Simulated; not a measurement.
Species: Np22+. Configuration: [Xe] 4f14 5d2 6p1 (not the ground configuration). All-electron calculation, Dirac Kohn-Sham, BLYP, spin-unpolarised, spherical densities, point nucleus; open shells fill j = l - 1/2 first. Program: a radial shooting solver on a logarithmic mesh with Libxc functionals.

X-ray form factor f0, the Fourier transform of the density (f0(0) = 71):

sin(theta)/lambda (1/angstrom),f0 (electrons)
0.05,70.790
0.1,70.168
0.15,69.160
0.2,67.809
0.25,66.166
0.3,64.288
0.4,60.061
0.5,55.551
0.6,51.075
0.8,42.908
1,36.159
1.25,29.572
1.5,24.574
2,18.008

Time and hardware: the run behind this took 0.22 s (wall time) on one thread (processor not recorded).
